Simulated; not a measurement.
All-electron atom: Bk4+ in [Hg] 5f8 6p5 (not the ground configuration). Method: scalar-relativistic Kohn-Sham, LDA (Slater exchange, Perdew-Wang correlation), spin-unpolarised, spherical densities, finite nucleus; Fermi nuclear charge, rms radius 5.82 fm (estimated from 0.836 A^(1/3) + 0.57 fm); computed with a radial shooting solver on a logarithmic mesh with Libxc functionals.

Normalised radial functions P(r) = r R(r), r in bohr:

| r | 5s | 5d | 6s |
|---|---|---|---|
| 0.001307 | 0.2096 | 0.0001 | 0.0955 |
| 0.002078 | 0.2631 | 0.0002 | 0.1198 |
| 0.003305 | 0.3076 | 0.0008 | 0.1401 |
| 0.005256 | 0.3152 | 0.0028 | 0.1435 |
| 0.008293 | 0.2411 | 0.0089 | 0.1097 |
| 0.01319 | 0.0350 | 0.0280 | 0.0157 |
| 0.02098 | -0.2797 | 0.0815 | -0.1277 |
| 0.03336 | -0.4730 | 0.2069 | -0.2150 |
| 0.05306 | -0.1422 | 0.4143 | -0.0625 |
| 0.08439 | 0.5684 | 0.5294 | 0.2600 |
| 0.1342 | 0.3185 | 0.1317 | 0.1326 |
| 0.2135 | -0.8750 | -0.6476 | -0.3990 |
| 0.3395 | -0.0341 | -0.3960 | 0.0749 |
| 0.5399 | 1.5580 | 0.9690 | 0.5535 |
| 0.8519 | 0.8682 | 1.2086 | -0.5711 |
| 1.355 | 0.1003 | 0.4231 | -1.0154 |
| 2.155 | 0.0018 | 0.0435 | -0.3504 |
| 3.427 | 0.0000 | 0.0008 | -0.0276 |
| 5.45 | 0.0000 | 0.0000 | -0.0003 |
| 8.668 | 0.0000 | 0.0000 | 0.0000 |

5s: eigenvalue -428.68 eV, 4 radial nodes at r = 0.0140, 0.0583, 0.151, 0.342 bohr, <r> = 0.601 bohr, 90 % of the charge inside 0.847 bohr. 5d: eigenvalue -164.95 eV, 2 radial nodes at r = 0.145, 0.392 bohr, <r> = 0.787 bohr, 90 % of the charge inside 1.14 bohr. 6s: eigenvalue -96.239 eV, 5 radial nodes at r = 0.0140, 0.0581, 0.150, 0.327, 0.701 bohr, <r> = 1.30 bohr, 90 % of the charge inside 1.84 bohr.

Run time: the run behind this took 0.2 s (wall time) on one thread (processor not recorded).
